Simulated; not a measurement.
C4H6F2Ge, SMILES `C=[CH][Ge]([F])([F])[CH]=C`. Charge 0, multiplicity 1. All single points use the PBE0-D4/def2-TZVP geometry. It is one conformer, not always the lowest.

```xyz
13

C    -1.582   -0.775    1.071
C    -0.477   -1.422    0.720
Ge    1.120   -0.501    0.183
F     2.187   -0.310    1.535
F     2.012   -1.570   -0.848
C     0.929    1.221   -0.644
C    -0.144    1.547   -1.355
H    -1.643    0.310    1.071
H    -2.477   -1.304    1.384
H    -0.452   -2.508    0.736
H     1.739    1.933   -0.521
H    -0.973    0.860   -1.502
H    -0.240    2.520   -1.829
```

Question: What is the dipole moment at PBE/def2-TZVPP? (Best estimate.)

Answer: Computed: 3.76 D, with components (-3.39, 1.52, -0.55) D in this frame, pointing from negative to positive charge.

Question: And with r2SCAN, B3LYP, ωB97M-V? (Estimate.)

Answer: The calculation gave: r2SCAN 3.90 D, B3LYP 3.96 D, ωB97M-V 3.96 D.

Question: Give the Mulliken charges with PBE, B3LYP, ωB97M-V in def2-TZVPP. (Estimate.)

Answer: Computed: 
```json
{"atom": "C1", "PBE": "-0.16", "B3LYP": "-0.18", "ωB97M-V": "-0.17"}
{"atom": "C2", "PBE": "-0.25", "B3LYP": "-0.27", "ωB97M-V": "-0.29"}
{"atom": "Ge3", "PBE": "0.86", "B3LYP": "0.98", "ωB97M-V": "0.97"}
{"atom": "F4", "PBE": "-0.34", "B3LYP": "-0.38", "ωB97M-V": "-0.37"}
{"atom": "F5", "PBE": "-0.34", "B3LYP": "-0.38", "ωB97M-V": "-0.37"}
{"atom": "C6", "PBE": "-0.25", "B3LYP": "-0.27", "ωB97M-V": "-0.29"}
{"atom": "C7", "PBE": "-0.16", "B3LYP": "-0.18", "ωB97M-V": "-0.17"}
{"atom": "H8", "PBE": "0.10", "B3LYP": "0.11", "ωB97M-V": "0.11"}
{"atom": "H9", "PBE": "0.11", "B3LYP": "0.12", "ωB97M-V": "0.12"}
{"atom": "H10", "PBE": "0.11", "B3LYP": "0.12", "ωB97M-V": "0.12"}
{"atom": "H11", "PBE": "0.11", "B3LYP": "0.12", "ωB97M-V": "0.12"}
{"atom": "H12", "PBE": "0.10", "B3LYP": "0.11", "ωB97M-V": "0.11"}
{"atom": "H13", "PBE": "0.11", "B3LYP": "0.12", "ωB97M-V": "0.12"}
```

B3LYP here is the variant with VWN-RPA as its local correlation; programs differ in this.

Wall times of runs on this molecule (13 atoms): PBE0-D4/def2-TZVPP single point, 5.5 s; B97M-V/def2-TZVPP single point, 11 s; wB97M-V/def2-TZVPP single point, 17 s; PBE0-D4/def2-TZVP relaxation, 61 s; PBE0-D4/def2-TZVP vibrational analysis, 5.9 min. They ran on 8 threads of AMD EPYC. The hosts were shared, so the times are rough. The program was a development build.
